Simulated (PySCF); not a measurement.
## Structure revision by computed shifts

A compound C5H7NOSi gives the data below (simulated from a calculation) and was assigned the structure `C#CC(=C)NC(=O)[SiH3]`.

$^{13}$C{$^{1}$H} NMR (computed): δ 237.9 (CH), 165.8 (CH), 123.0 (C), 115.2 (CH), 27.2 (CH3).

$^{1}$H NMR (400 MHz, computed): δ 12.13 (d, 1H), 7.24 (m, 1H), 5.85 (m, 1H), 4.98 (m, 1H), 2.17 (d, 3H).

- geometry from GFN2-xTB
- shielding tensors at PBE0/pcSseg-1 (GIAO)
- program: PySCF 2.14
- non-relativistic Hamiltonian, one computed conformer, averaged over atoms made equivalent by symmetry, fast rotation or ring inversion, no solvent model

References, each an isolated molecule treated in the same way: $^{1}$H (σref 31.72), $^{13}$C (σref 186.93) vs TMS.

Q: Compare with the shifts computed for the proposed structure, pairing carbons in order of shift.

A: Mapped SMILES: `[CH:1]#[C:2][C:3](=[CH2:4])[NH:5][C:6](=[O:7])[SiH3:8]`; H(Xn) means a hydrogen on atom n.

| atom | computed for proposal | given list | difference |
| --- | --- | --- | --- |
| C6 | 182.4 | 237.9 | -55.5 |
| C3 | 128.4 | 165.8 | -37.4 |
| C4 | 119.3 | 123.0 | -3.7 |
| C2 | 85.6 | 115.2 | -29.6 |
| C1 | 83.7 | 27.2 | +56.5 |

The rms difference is 41.4 ppm and the largest +56.5 ppm at C1 (terminal alkyne carbon). The carbon types in order of shift don't match either: C, C, CH2, C, CH for the proposal against CH, CH, C, CH, CH3 in the data. The proposal doesn't fit.

Q: Which isomer fits?

A: SMILES C/C=C\[Si@@H](C#N)C=O.

- Carbon types of the structure: 1 × C, 3 × CH, 1 × CH3, leaving 1 H on heteroatoms.
- δC 237.9: carbonyl carbon.
- δC 165.8, 115.2: alkene CH.
- δC 123.0: nitrile carbon; C≡N carbons fall here, among the sp2 signals but without a proton.
- δH 12.13: hydrogen on a carbonyl carbon.

The shifts were computed for this structure.

Shifts are as computed. Against solution values, carbons near 30 ppm lie about +3 ppm off and those near 130 ppm about +5 ppm. Of 1309 compounds with measured shifts, 239 miss one by over three times the rms of a fit or turn the order of signals round; such compounds aren't used in these exercises. No couplings were computed; multiplicities are counted from neighbouring protons, with m where these are inequivalent, close in shift, in a saturated or five-membered ring or joined by F or P, and br s for small geminal =CH2 splittings.

Run times: of two timed runs behind this (PBE0/pcSseg-1 NMR shielding; inputs of 15 atoms), the shorter took 49 s of wall time and the longer 1.8 min, on one thread of Arm Neoverse N1 or Intel Xeon at 2.5 GHz. The hosts were shared, so the times are rough.
